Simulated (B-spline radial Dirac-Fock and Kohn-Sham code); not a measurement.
# Ionisation energies of astatine ions, computed and tabulated

Model: relaxed Dirac-Fock hole states (ΔSCF) with Breit and QED corrections and a finite nucleus. Program: a radial atomic solver. Each value is the difference of the configuration-average energies of two neighbouring ions in their tabulated ground configurations. Correlation and solid-state effects are left out. NIST's values refer to the lowest levels; many for high charge states are themselves semi-empirical or theoretical. Where a p, d or f shell is open in either ion the computed value averages over both j values and all terms, while the table refers to the lowest levels; that difference holds spin-orbit splitting (largest in heavy or highly charged ions), term energies where several electrons share open shells, and correlation, and it can reach 10 % or more.

| ion | configuration | computed (eV) | NIST (eV) | kind | NIST − computed (eV) |
| --- | --- | --- | --- | --- | --- |
| At⁶⁰⁺ | [Ar] 3d7 | 6498.9 | 6445 ± 10 | theoretical | -53.93 |
| At⁶¹⁺ | [Ar] 3d6 | 6659.1 | 6604 ± 12 | theoretical | -55.13 |
| At⁶²⁺ | [Ar] 3d5 | 6820.9 | 6759 ± 15 | theoretical | -61.91 |
| At⁶³⁺ | [Ar] 3d4 | 6984.3 | 7068 ± 19 | theoretical | +83.73 |
| At⁶⁴⁺ | [Ar] 3d3 | 7149.2 | 7230 ± 24 | theoretical | +80.78 |
| At⁶⁵⁺ | [Ar] 3d2 | 7315.7 | 7410 ± 30 | theoretical | +94.26 |
| At⁶⁶⁺ | [Ar] 3d1 | 7483.8 | 7570 ± 40 | theoretical | +86.16 |
| At⁶⁷⁺ | [Ne] 3s2 3p6 | 8260.5 | 8030 ± 40 | theoretical | -230.53 |
| At⁶⁸⁺ | [Ne] 3s2 3p5 | 8410.8 | 8180 ± 50 | theoretical | -230.80 |
| At⁶⁹⁺ | [Ne] 3s2 3p4 | 8562.1 | 8330 ± 50 | theoretical | -232.07 |
| At⁷⁰⁺ | [Ne] 3s2 3p3 | 8714.3 | 8480 ± 60 | theoretical | -234.33 |
| At⁷¹⁺ | [Ne] 3s2 3p2 | 8867.6 | 9330 ± 60 | theoretical | +462.43 |
| At⁷²⁺ | [Ne] 3s2 3p1 | 9021.8 | 9500 ± 70 | theoretical | +478.20 |
| At⁷³⁺ | [Ne] 3s2 | 9833.4 | 9830 ± 90 | theoretical | -3.41 |
| At⁷⁴⁺ | [Ne] 3s1 | 9993.9 | 9990 ± 90 | theoretical | -3.94 |
| At⁷⁵⁺ | [He] 2s2 2p6 | 22101.0 | 21210 ± 100 | theoretical | -891.04 |
| At⁷⁶⁺ | [He] 2s2 2p5 | 22517.8 | 21600 ± 110 | theoretical | -917.82 |
| At⁷⁷⁺ | [He] 2s2 2p4 | 22938.2 | 22030 ± 120 | theoretical | -908.20 |
| At⁷⁸⁺ | [He] 2s2 2p3 | 23362.2 | 22420 ± 120 | theoretical | -942.17 |
| At⁷⁹⁺ | [He] 2s2 2p2 | 23789.8 | 25580 ± 140 | theoretical | +1790.24 |
| At⁸⁰⁺ | [He] 2s2 2p1 | 24221.0 | 26090 ± 150 | theoretical | +1869.03 |
| At⁸³⁺ | 1s2 | 107923.6 | 107930 ± 0.4 | theoretical | +6.41 |
| At⁸⁴⁺ | 1s1 | 109886.5 | 109887.2 ± 1.5 | theoretical | +0.69 |
